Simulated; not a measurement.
Q: Charge is removed step by step from the 4d (averaged over the sub-levels emptied) level of Lv, starting from [Rn] 5f14 6d10 7s2 7p4. Code: a radial shooting solver on a logarithmic mesh with Libxc functionals. Model: Dirac Kohn-Sham, PBE, spin-unpolarised, spherical densities, finite nucleus; open shells are shared between the two j in proportion to 2j + 1; Fermi nuclear charge, rms radius 6.12 fm (estimated from 0.836 A^(1/3) + 0.57 fm). At the starting occupation the eigenvalue is -1769.3 eV. Estimate the energy to remove one whole electron from this level, the eigenvalue at the end, and how far E(n) bends from a straight line.

A: Delta-SCF 1793.7 eV; final eigenvalue -1818.5 eV; the deviation from the straight line is -6.159 eV at 0.5 electron removed, the largest on the grid computed. Slater's transition state (half an electron removed) gives 1793.6 eV. Integrating minus the eigenvalue over the occupation (Janak's theorem) gives 1793.7 eV. The mean slope of the eigenvalue, de/dn, is 49.3 eV per electron.

Cost: 11 timed runs behind this took 0.2 to 0.21 s of wall time each (median 0.2 s), on one thread (processor not recorded).
